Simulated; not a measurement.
Total energies of TiCp2(CO3) (C11H10O3Ti) from the program at PBE0-D4/def2-TZVP, gas phase (1 Eh = 27.2114 eV = 2625.5 kJ/mol). The reference geometry is relaxed at r2SCAN-D4/def2-SVP.

| state | geometry | energy (Eh) |
| --- | --- | --- |
| charge 0 singlet | reference | -1499.79604 |
| charge 1 doublet | reference | -1499.48768 |
| charge 1 doublet | relaxed at r2SCAN-D4/def2-SVP | -1499.49123 |
| charge -1 doublet | reference | -1499.86709 |
| charge -1 doublet | relaxed at r2SCAN-D4/def2-SVP | -1499.87396 |
| free Ti atom (triplet) | – | -849.14317 |
| free C atom (triplet) | – | -37.80537 |
| free H atom (doublet) | – | -0.50104 |
| free O atom (triplet) | – | -75.01860 |

Single mean-field runs in def2-TZVP are fitted with def2-universal-jkfit.

Problem. Work out the vertical ionisation energy to the doublet.

Solution. E(charge 1 doublet) − E(charge 0 singlet) = -1499.48768 − (-1499.79604) = 0.30836 Eh = 8.39 eV. For comparison, −ε of the highest occupied level is 6.85 eV at this level, 1.54 eV less.

Problem. Work out the vertical electron affinity, to the doublet.

Solution. E(charge 0 singlet) − E(charge -1 doublet) = -1499.79604 − (-1499.86709) = 0.07105 Eh = 1.93 eV. The basis lacks diffuse functions, which makes affinities too small.

Problem. Give the fundamental gap IE − EA, the Mulliken electronegativity (IE + EA)/2 and the hardness (IE − EA)/2.

Solution. From the values in Eh: IE − EA = 0.30836 − 0.07105 = 0.23731 Eh = 6.46 eV; (IE + EA)/2 = 5.16 eV; (IE − EA)/2 = 3.23 eV. The HOMO–LUMO gap of the same run is 3.95 eV, 2.51 eV smaller than the fundamental gap.

Problem. How much does the charge 1 doublet relax, and what is the adiabatic ionisation energy?

Solution. Relaxation: -1499.48768 − (-1499.49123) = 0.00355 Eh = 0.10 eV. Adiabatic ionisation energy: 0.30481 Eh = 8.29 eV, without zero-point energy. 

Problem. How much does the charge -1 doublet relax, and what is the adiabatic electron affinity?

Solution. Relaxation: -1499.86709 − (-1499.87396) = 0.00687 Eh = 0.19 eV. Adiabatic electron affinity: 0.07792 Eh = 2.12 eV, without zero-point energy. 

Problem. What is the binding energy per atom against free atoms?

Solution. Atoms: 1 × (-849.14317) + 11 × (-37.80537) + 10 × (-0.50104) + 3 × (-75.01860) = -1495.06844 Eh. Binding: -1495.06844 − (-1499.79604) = 4.72760 Eh = 128.64 eV, or 5.15 eV for each of 25 atoms (no zero-point energy, no counterpoise term).

Time and hardware: 5 timed runs behind this (PBE0-D4/def2-TZVP single point; inputs of 25 atoms) took 7 to 14 s of wall time each (median 7 s), on one NVIDIA H100 GPU, with 2 threads of AMD EPYC 7R13. Launch command: `dft run in.yaml --threads 2 --pin off --events-out ev --progress --plain --max-ram 32768MiB --backend cuda --devices 0, --max-vram 18GiB`. The hosts and some GPUs were shared with other jobs. The program was a development build.
